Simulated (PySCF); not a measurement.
Molecule: SMILES CC[N]([SiH3])[GeH3], C₂H₁₁GeNSi.

Molfile (atoms numbered from 1):
```
C2H11GeNSi
     RDKit          3D

 16 15  0  0  0  0  0  0  0  0999 V2000
    1.8686   -0.1915   -0.8642 C   0  0  0  0  0  0  0  0  0  0  0  0
    1.0431   -0.7173    0.3014 C   0  0  0  0  0  0  0  0  0  0  0  0
   -0.3941   -0.4903    0.1707 N   0  0  0  0  0  0  0  0  0  0  0  0
   -1.3607   -1.7353   -0.5633 Si  0  0  0  0  0  4  0  0  0  0  0  0
   -1.0298    1.1870    0.6026 Ge  0  0  0  0  0  4  0  0  0  0  0  0
    1.7538    0.8985   -0.9739 H   0  0  0  0  0  0  0  0  0  0  0  0
    2.9392   -0.4042   -0.7178 H   0  0  0  0  0  0  0  0  0  0  0  0
    1.5533   -0.6561   -1.8112 H   0  0  0  0  0  0  0  0  0  0  0  0
    1.4025   -0.2622    1.2432 H   0  0  0  0  0  0  0  0  0  0  0  0
    1.2237   -1.8022    0.4170 H   0  0  0  0  0  0  0  0  0  0  0  0
   -2.7958   -1.3414   -0.4456 H   0  0  0  0  0  0  0  0  0  0  0  0
   -1.0540   -1.9631   -2.0151 H   0  0  0  0  0  0  0  0  0  0  0  0
   -1.1250   -3.0413    0.1325 H   0  0  0  0  0  0  0  0  0  0  0  0
   -2.5552    1.0863    0.7515 H   0  0  0  0  0  0  0  0  0  0  0  0
   -0.3530    1.5935    1.9276 H   0  0  0  0  0  0  0  0  0  0  0  0
   -0.6834    2.2426   -0.4717 H   0  0  0  0  0  0  0  0  0  0  0  0
  1  2  1  0
  2  3  1  0
  3  4  1  0
  3  5  1  0
  1  6  1  0
  1  7  1  0
  1  8  1  0
  2  9  1  0
  2 10  1  0
  4 11  1  0
  4 12  1  0
  4 13  1  0
  5 14  1  0
  5 15  1  0
  5 16  1  0
M  END
```

Geometry PBE0-D3(BJ)/def2-SVP throughout; GIAO in PySCF 2.14.0 with density-fitted response routines, gas phase, one conformer, non-relativistic; equivalent atoms averaged; basis pcSseg-1.

For orientation, LC-wPBE gives these absolute shieldings σ: C2 143.9, C1 171.5, N3 266.0, Si4 401.1, Ge5 1450.5, H14/H15/H16 26.70, H11/H12/H13 26.80, H9/H10 28.63, H6/H7/H8 30.21 ppm.

A run gave: C2 137.0, C1 166.5, N3 254.0, Si4 397.7, Ge5 1446.6, H14/H15/H16 26.67, H11/H12/H13 26.76, H9/H10 28.58, H6/H7/H8 30.24 ppm (absolute shieldings σ).

Which functional was used in that run?
A. PBE
B. wB97X-D
C. LDA
D. WP04

## Answers

B. Ge5 tells them apart best: wB97X-D gives 1446.6, WP04 gives 1404.6, LDA gives 1347.9, PBE gives 1385.1 ppm.

Wall-clock times with 16 atoms in the input: LDA/pcSseg-1 NMR shielding, 20 s; PBE/pcSseg-1 NMR shielding, 25 s; WP04/pcSseg-1 NMR shielding, 30 s; wB97X-D/pcSseg-1 NMR shielding, 34 s; LC-wPBE/pcSseg-1 NMR shielding, 42 s. They ran on one thread (processor not recorded). This isn't a like-for-like benchmark.
